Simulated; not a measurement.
Calculated with an electronic-structure code (gas phase, PBE0-D4/def2-TZVP geometries, no zero-point term in ΔE). CCSD(T)/CBS is the MP2 limit (def2-TZVPP, def2-QZVPP) plus CCSD(T) − MP2 in def2-TZVPP, frozen cores. Functionals use def2-TZVPP. def2 core potentials past Kr. For Te outer-core shells are correlated without core-valence functions, which leaves a few kJ/mol of doubt a bond. Each species was taken in one conformer, which may not be the lowest.

Reaction (redistribution): `CC(F)[TeH]` + `O[SiH2][AlH2]` → `O[SiH2][TeH]` + `C[CH](F)[AlH2]`

| level | ΔE (kJ/mol) |
| --- | --- |
| r2SCAN0-D4 | -89.4 |
| r2SCAN | -86.1 |
| CCSD(T)/def2-TZVPP | -79.2 |
| MP2/def2-QZVPP | -92.1 |

Problem. What does CCSD(T)/CBS give? (Best estimate.)

Solution. The calculation gave: -83.8 kJ/mol. The listed levels differ from it by -5.6, -2.3, 4.6, -8.3 kJ/mol.

Largest T1 diagnostic among the species: 0.012.

From BLYP to BHLYP (50 % exact exchange), in def2-TZVPP and without D4, ΔE moves by −8.2 kJ/mol. Leaving LDA and LC-ωPBE aside and taking each functional with its dispersion term where it has one, the values, not all of them listed here, spread over 16.7 kJ/mol, from ωB97M-V to revPBE-D4.

CCSD(T)/CBS has its own doubt, a few kJ/mol and more with outer-core shells, so smaller differences from it don't rank the levels.

Wall-clock times of runs on species here (7 to 10 atoms): revPBE-D4/def2-TZVPP single point (4 runs), 1.9 to 2.8 s each; PBE0-D4/def2-TZVP vibrational analysis (4 runs), 88 s to 2.4 min each. They ran on 2 to 4 threads of various AMD EPYC and Arm Neoverse processors. The hosts were shared with other jobs. The program was a development build.
